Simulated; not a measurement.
Saddle point of CH6GeOS, singlet (CH₆GeOS ([CH3][O][GeH2][SH]) → GeH₄S ([SH2][GeH2]) + CH₂O ([CH2][O]); bonds formed: S2–H5; bonds broken: Ge1–O3, C4–H5), PBE0-D4/def2-TZVP structure:

```
10
angstrom
Ge -1.2332 -1.1701 0.1290
S 1.0536 -1.0658 0.4655
O -0.9111 0.9829 -1.0038
C 0.2510 1.4287 -0.8936
H 1.0580 0.2533 -0.2484
H -1.6712 -0.8182 1.5890
H -1.1951 -2.7469 0.1701
H 1.2054 -0.3927 1.6188
H 0.5107 2.1099 -0.0655
H 0.9319 1.4191 -1.7610
```

Energies are electronic, without zero-point energy. Barriers and step energies count from the start structure reached by relaxing down the imaginary mode; all methods use the PBE0-D4 structures, on which another method's saddle can fall below an end. Computed with an electronic-structure code (basis: def2-TZVPP, with def2-QZVPP for the basis limit); correlated methods freeze the cores. Filled d shells of the heavier atoms are correlated. The def2 sets are not built for correlating such inner shells, so the correlated values are less sure here. B3LYP uses VWN-RPA correlation. Extrapolation: Hartree–Fock as exp(−7.88 √X), correlation as X^−2.97.

```json
{"method": "SPW92", "barrier (kcal/mol)": "69.01", "step energy (kcal/mol)": "62.67"}
{"method": "PBE-D4", "barrier (kcal/mol)": "69.35", "step energy (kcal/mol)": "55.93"}
{"method": "BLYP-D4", "barrier (kcal/mol)": "?", "step energy (kcal/mol)": "50.69"}
{"method": "r2SCAN-D4", "barrier (kcal/mol)": "?", "step energy (kcal/mol)": "62.77"}
{"method": "B97M-V", "barrier (kcal/mol)": "84.38", "step energy (kcal/mol)": "63.03"}
{"method": "PBE0-D4", "barrier (kcal/mol)": "83.50", "step energy (kcal/mol)": "62.02"}
{"method": "B3LYP-D4", "barrier (kcal/mol)": "80.19", "step energy (kcal/mol)": "56.37"}
{"method": "r2SCAN0-D4", "barrier (kcal/mol)": "89.50", "step energy (kcal/mol)": "65.88"}
{"method": "BHLYP-D4", "barrier (kcal/mol)": "96.95", "step energy (kcal/mol)": "62.85"}
{"method": "CAM-B3LYP-D4", "barrier (kcal/mol)": "?", "step energy (kcal/mol)": "61.04"}
{"method": "wB97X-V", "barrier (kcal/mol)": "96.69", "step energy (kcal/mol)": "64.42"}
{"method": "wB97M-V", "barrier (kcal/mol)": "91.66", "step energy (kcal/mol)": "60.44"}
{"method": "B2PLYP", "barrier (kcal/mol)": "86.12", "step energy (kcal/mol)": "60.33"}
{"method": "PBE-QIDH", "barrier (kcal/mol)": "94.28", "step energy (kcal/mol)": "67.97"}
{"method": "RPA on PBE", "barrier (kcal/mol)": "88.45", "step energy (kcal/mol)": "59.84"}
{"method": "HF", "barrier (kcal/mol)": "122.06", "step energy (kcal/mol)": "64.16"}
{"method": "MP2", "barrier (kcal/mol)": "90.86", "step energy (kcal/mol)": "67.58"}
{"method": "CCSD", "barrier (kcal/mol)": "99.48", "step energy (kcal/mol)": "64.20"}
{"method": "CCSD(T)", "barrier (kcal/mol)": "92.73", "step energy (kcal/mol)": "63.45"}
```

(1) Fill in the withheld barriers. (Judge from chemistry; the value comes from the calculation.)

The T1 diagnostic stays at or below 0.018. The restricted Hartree–Fock reference is unstable towards an unrestricted one at one or more of these structures.

Answers

(1) Computed: BLYP-D4 68.32; CAM-B3LYP-D4 90.76; r2SCAN-D4 79.53 kcal/mol. Each is the energy of the saddle less that of the start structure, by the same method.

For comparison, the barrier by CCSD(T) at an estimated basis limit (MP2 extrapolated from triple and quadruple zeta, plus CCSD(T) − MP2 in triple zeta) is 89.80 kcal/mol.

Labels in which every atom is bracketed show which atoms are joined, not bond orders.

For scale, one of the runs: CCSD(T)/def2-TZVPP, 236 basis functions, launched by `dft run in.yaml --threads 8 --pin off --events-out ev --progress --plain --max-ram 19148MiB`. Time: 42 s of wall clock on 8 CPU threads of an Intel Xeon Platinum 8375C; the host was shared. Peak host memory: 4.4 GiB.
